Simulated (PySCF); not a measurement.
C$_{2}$H$_{4}$Cl, doublet, at a GFN2-xTB geometry; HF/6-31G*, IEF-PCM(water) run with PySCF.

A correct input:

The PySCF input:
```python
from pyscf import gto, scf, solvent

mol = gto.M(
    atom='''
C     0.18280234    0.89727093   -0.01314254
C     1.56614457    0.54964169   -0.02607444
Cl   -0.84113747   -0.71148995    0.01905025
H    -0.15549474    1.39958190    0.88815355
H    -0.17787732    1.37769136   -0.91768786
H     2.08091596    0.32944165    0.89042765
H     2.05811157    0.30713857   -0.94944568
''',
    basis='6-31g*',
    spin=1,
    verbose=4,
)

mf = scf.UHF(mol)
mf = mf.PCM()
mf.with_solvent.method = 'IEF-PCM'
mf.with_solvent.eps = 78.3553
mf.kernel()
```

It converges to -537.50177 Eh.

Edit:
```diff
 mf.with_solvent.method = 'IEF-PCM'
-mf.with_solvent.eps = 78.3553
+mf.with_solvent.eps = 'water'
 mf.kernel()
```

Predict the outcome of the edited job.

Eps was given the solvent's name. The program stops before any SCF cycle: `TypeError: unsupported operand type(s) for -: 'str' and 'float'`.

Edit:
```diff
 mf = scf.UHF(mol)
-mf = mf.PCM()
-mf.with_solvent.method = 'IEF-PCM'
-mf.with_solvent.eps = 78.3553
+mf.PCM()
 mf.kernel()
```

Predict the outcome of the edited job.

mf.PCM() returns a new object, which wasn't kept. The run ends without an error, but with the wrong result: -537.49456 Eh against -537.50177 Eh for the correct input (4.52 kcal/mol). Signs: <S^2> 0.78 in place of 0.77.

Edit:
```diff
 mf.with_solvent.method = 'IEF-PCM'
-mf.with_solvent.eps = 78.3553
+mf.with_solvent.eps = 1.78
 mf.kernel()
```

What happens when this is run?

The optical dielectric constant of water was typed for the static one. The run ends without an error, but with the wrong result: -537.49701 Eh against -537.50177 Eh for the correct input (2.99 kcal/mol).
